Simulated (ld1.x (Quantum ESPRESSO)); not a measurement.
Scattering properties, PAW potential for Cr (Z = 24)

- Element: Cr
- Generator: ld1.x (Quantum ESPRESSO) 7.5
- Type: PAW
- Functional: LDA (PZ)
- Relativity: scalar-relativistic
- Frozen core: [Ar]
- Valence charge: 6
- Reference configuration: 3d5 4s1 4p0
- Partial waves: 4s (bound): rcut 2.45, rcutus 3.00 bohr; 4s channel at 3.35 Ry: rcut 2.45, rcutus 3.00 bohr; 4p (bound, empty): rcut 3.60, rcutus 4.70 bohr; 4p channel at 2.75 Ry: rcut 3.60, rcutus 4.70 bohr; 3d (bound): rcut 1.85, rcutus 2.05 bohr; 3d channel at 0.1 Ry: rcut 1.85, rcutus 2.05 bohr
- Local potential: all-electron potential smoothed inside 3.65 bohr (lloc = -1)
- Core correction: Bessel-smoothed model core inside 2.00 bohr
- Augmentation charge: BG, radius 1.45 bohr

The phase is arctan(r·u′/u) with u = r·R(r), unwrapped; energies in Ry, scanned from -2 to 5 Ry. A pole is an energy at which the radial function vanishes at the test radius. The pseudo phase is shifted by a multiple of π to meet the all-electron one at the reference energy, and phase errors are pseudo minus all-electron; the curves can meet again beyond the range given. Levels narrower than the energy grid can be missing from the lists of poles.

Q: For each channel, where are the poles, and over which energies does the pseudopotential scatter like the atom?

A:

```
channel  radius (bohr)  reference energy (Ry)  poles, all-electron      poles, pseudo  unbroken range about the reference energy with phases within 0.05 rad  phase error 1 Ry above the reference energy (rad)
      s           5.09                  -0.31    -0.18, 1.50, 4.23  -0.18, 1.50, 4.22                                                        the whole range                                             -0.008
      p           5.09                  -0.08     0.21, 1.95, 4.72   0.20, 1.92, 4.36                                                              below 0.6                                             -0.440
      d           5.09                  -0.23    -0.22, 0.91, 2.80  -0.22, 0.92, 2.92                                                              below 1.6                                             +0.001
```

Phases in the d channel:

| E (Ry) | all-electron | pseudo |
| --- | --- | --- |
| -2.00 | 1.434 | 1.434 |
| -1.76 | 1.425 | 1.425 |
| -1.52 | 1.414 | 1.414 |
| -1.28 | 1.400 | 1.400 |
| -1.04 | 1.383 | 1.383 |
| -0.80 | 1.357 | 1.357 |
| -0.56 | 1.317 | 1.317 |
| -0.32 | 1.208 | 1.208 |
| -0.08 | -1.924 | -1.924 |
| 0.16 | -2.294 | -2.294 |
| 0.40 | -3.899 | -3.899 |
| 0.64 | -4.532 | -4.531 |
| 0.88 | -4.697 | -4.696 |
| 1.12 | -4.797 | -4.795 |
| 1.36 | -4.918 | -4.910 |
| 1.60 | -5.254 | -5.202 |
| 1.84 | -7.083 | -6.896 |
| 2.08 | -7.624 | -7.587 |
| 2.32 | -7.750 | -7.730 |
| 2.56 | -7.811 | -7.795 |
| 2.80 | -7.854 | -7.837 |
| 3.04 | -7.891 | -7.871 |
| 3.28 | -7.932 | -7.903 |
| 3.52 | -7.992 | -7.941 |
| 3.76 | -8.118 | -7.994 |
| 4.00 | -8.756 | -8.098 |
| 4.24 | -10.547 | -8.452 |
| 4.48 | -10.811 | -10.199 |
| 4.72 | -10.893 | -10.723 |
| 4.96 | -10.936 | -10.846 |

Run time: the run behind this took 2.3 s (wall time) on one thread (processor not recorded).
